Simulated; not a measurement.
Values are calculated unless marked as measured or tabulated.
Ra I, 88 electrons, occupied as [Rn] 7s2.

Level of theory: scalar-relativistic Kohn-Sham, PBE, spin-polarised, spherical densities, point nucleus (a radial shooting solver on a logarithmic mesh with Libxc functionals).

Energy parts (eV):
total: -679585.63
kinetic: 786336.77
electron-nucleus: -1709896.02
Hartree: 255844.92
exchange-correlation: -11871.30

Orbitals (lengths in bohr, moments of r in powers of bohr; <r^-3> diverges for s and p1/2; r(max) is where P^2 peaks):
orbital  occ.  eigenvalue (eV)  <r^-3>       <r^4>    r(max)
1s          2        -104244.1       -   2.466e-07  0.008771
2s          2        -19157.43       -  0.00003452   0.05161
2p          6        -16133.24   39440  0.00003024   0.04364
3s          2        -4752.072       -    0.001224    0.1458
3p          6        -3902.922    9402    0.001420    0.1476
3d         10        -3117.721    1084    0.001092    0.1204
4s          2        -1165.902       -     0.02546    0.3258
4p          6        -888.2064    2409     0.03485    0.3463
4d         10        -592.3064   250.5     0.04481    0.3502
4f         14        -272.5020   54.32     0.05760    0.3080
5s          2        -242.4532       -      0.5044    0.6885
5p          6        -159.6195   526.8      0.8444    0.7653
5d         10         -69.2020   42.29       1.976    0.8811
6s          2         -34.9659       -       14.28     1.518
6p          6         -16.5794   74.51       37.77     1.834
7s          2          -3.2817       -       995.4     4.084

The highest occupied level is 7s at -3.282 eV. The density falls to 0.001 e/bohr^3 at r = 5.51 bohr.

Timing: the run behind this took 0.34 s of wall time on one thread (processor not recorded).
